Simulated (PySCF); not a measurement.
Polarisability and C₆ of Np⁸⁸⁺ (neptunium, charge +88)

[He] 2s2 2p1, 2P determinant. Calculation: PySCF 2.14, in an uncontracted even-tempered set (18 s from 77 bohr⁻², ratio 2.2; 13 p from 100 bohr⁻², ratio 2.2; 5 d from 360 bohr⁻², ratio 2.4; 5 f from 550 bohr⁻², ratio 2.4; 4 g from 820 bohr⁻², ratio 2.4); scalar relativity by spin-free X2C-1e. Coupled (time-dependent) response in atomic units; α is the mean over directions.

| method | mean α (bohr³) | α xx, yy, zz | C₆ (like pair) | S(−4) |
| --- | --- | --- | --- | --- |
| UHF | 2.361e-05 | 2.728e-05, 1.628e-05, 2.728e-05 | 6.947e-08 | 1.182e-09 |
| PBE0 | 2.353e-05 | 2.718e-05, 1.622e-05, 2.718e-05 | 6.912e-08 | 1.174e-09 |

S(−4) is the Cauchy moment in α(ω) = α(0) + S(−4) ω² + …

Spin-orbit coupling is absent.

α(iu) at UHF:

```json
{"u (hartree)": "0", "α(iu) (bohr³)": "2.361e-05"}
{"u (hartree)": "20.0", "α(iu) (bohr³)": "2.315e-05"}
{"u (hartree)": "40.0", "α(iu) (bohr³)": "2.188e-05"}
{"u (hartree)": "80.0", "α(iu) (bohr³)": "1.807e-05"}
{"u (hartree)": "120", "α(iu) (bohr³)": "1.426e-05"}
{"u (hartree)": "160", "α(iu) (bohr³)": "1.128e-05"}
{"u (hartree)": "200", "α(iu) (bohr³)": "9.131e-06"}
{"u (hartree)": "300", "α(iu) (bohr³)": "6.037e-06"}
{"u (hartree)": "400", "α(iu) (bohr³)": "4.499e-06"}
{"u (hartree)": "600", "α(iu) (bohr³)": "2.971e-06"}
{"u (hartree)": "1000", "α(iu) (bohr³)": "1.652e-06"}
```

A single London oscillator, α(iu) = α/(1 + u²/ω²), gives C₆ = (3/4) ω α². Matching the computed C₆ needs ω = 4 × 6.947e-08 / (3 × 2.361e-05²) = 166 hartree.

For an ion, C₆ is the dispersion term alone; charge-induced terms of lower order in 1/R come first.

The components differ because the open shell of this determinant is not spherical; for a pure term their mean is the scalar polarisability.

Spin-orbit coupling, absent here, splits the open shell strongly.
